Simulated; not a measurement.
A set of 12 reactions (ligand exchange), with CCSD(T)/CBS values in kJ/mol:

| reaction | ΔE |
| --- | --- |
| `O[SiH2][SiH2]F` + H₂S → `O[SiH2][SiH2]S` + H–F | 57.5 |
| `BN1B[SiH2]1` + `COCN` → `BNCOC` + `B1N[SiH2]1` | -56.6 |
| `BOB[SiH2][AlH2]` + `C=CNC` → `BN(C)C=C` + `OB[SiH2][AlH2]` | -49.7 |
| `[SiH3][GeH2][B](Cl)Cl` + CH₃OH → `COB(Cl)Cl` + `[SiH3][GeH3]` | -132.2 |
| `C[SiH2][SiH2]Br` + `OCF` → `FCO[SiH2]Br` + `C[SiH3]` | -92.2 |
| `CO[SiH](Cl)O[SiH3]` + `[OH][Mg][Cl]` → `[SiH3][O][Mg][Cl]` + `CO[SiH](O)Cl` | -17.1 |
| `F[Si](F)(F)S[Si](F)(F)F` + HBr → `F[Si](F)(F)Br` + `F[Si](F)(F)S` | -33.9 |
| `[CH3][GeH2][C]#C[SiH](C)F` + H₂S → `C[SiH](F)S` + `C#[C][GeH2][CH3]` | -21.9 |
| `F[SiH2]OC[SiH3]` + `OC(F)F` → `FC(F)O[SiH3]` + `CO[SiH2]F` | -98.6 |
| `[SiH3]N[SiH2]O[SiH3]` + `NC=O` → `O=CN[SiH3]` + `O[SiH2]N[SiH3]` | 53.2 |
| `OB[SiH](F)[AlH2]` + NH₃ → `NBO` + `F[SiH2][AlH2]` | -135.9 |
| `C[SiH](S)CF` + `N[SiH3]` → `C[SiH](S)N[SiH3]` + `CF` | -87.4 |

Calculated with an electronic-structure code (gas phase, PBE0-D4/def2-TZVP geometries, no zero-point term in ΔE). CCSD(T)/CBS is the MP2 limit (def2-TZVPP, def2-QZVPP) plus CCSD(T) − MP2 in def2-TZVPP, frozen cores. This one scheme is used for every species. Functionals use def2-TZVPP. B3LYP here is the variant with VWN-RPA as its local correlation; programs differ in this. For Br, Ge, Mg outer-core shells are correlated without core-valence functions, which leaves a few kJ/mol of doubt a bond. Scalar relativity is left out up to krypton. Each species was taken in one conformer, which may not be the lowest.

(1) Give the mean, mean absolute and largest difference (level minus CCSD(T)/CBS, kJ/mol) for: PBE-D4, PBE0-D4, ωB97X-V, ωB97M-V, PBE, r2SCAN, B3LYP, HF/def2-TZVPP, MP2/def2-TZVPP, CCSD/def2-TZVPP, CCSD(T)/def2-TZVPP, MP2/def2-QZVPP, MP2/CBS(def2), CCSD/CBS(def2). (An estimate is asked.)

The largest T1 diagnostic in the set is 0.017, for `BOB[SiH2][AlH2]` (customary mark 0.02).

CCSD(T)/CBS is a level of theory with its own doubt, and the functionals carry their triple-zeta basis error, so these figures describe this set and don't rank the functionals.

Answers

(1) The program gave:
```
             level  mean  mean absolute  largest
            PBE-D4   4.8            8.7     23.4
           PBE0-D4   3.0            5.6     17.6
           ωB97X-V   1.4            3.5     -9.0
           ωB97M-V  -0.2            3.7    -10.1
               PBE   4.2            8.3     22.3
            r2SCAN   1.0            3.6     11.6
             B3LYP   1.9            6.5     18.8
     HF/def2-TZVPP  -0.8           15.3     33.3
    MP2/def2-TZVPP  -2.5            3.1     -7.4
   CCSD/def2-TZVPP  -0.1            2.7      9.2
CCSD(T)/def2-TZVPP  -0.2            1.8     -4.4
    MP2/def2-QZVPP  -2.4            2.8     -7.5
     MP2/CBS(def2)  -2.3            2.7     -6.4
    CCSD/CBS(def2)   0.1            2.1      5.7
```

Wall-clock times of runs on species here (2 to 16 atoms): PBE-D4/def2-TZVPP single point (47 runs), 0.2 to 11 s each on 2 to 4 threads, plus one NVIDIA H100 GPU for 6 of the runs; wB97X-V/def2-TZVPP single point (47 runs), 0.4 to 16 s each on 2 to 4 threads, plus one NVIDIA H100 GPU for 6 of the runs; MP2/def2-QZVPP single point (34 runs), 3.3 to 35 s each on 2 to 4 threads, plus one NVIDIA H100 GPU for 7 of the runs; PBE0-D4/def2-TZVP vibrational analysis (35 runs), 1.2 s to 5.2 min each on 2 to 4 threads, plus one NVIDIA H100 GPU for 2 of the runs. They ran on various AMD EPYC, Arm Neoverse and Intel Xeon processors (where recorded). Some hosts and some GPUs were shared, so the times are rough. The program was a development build.
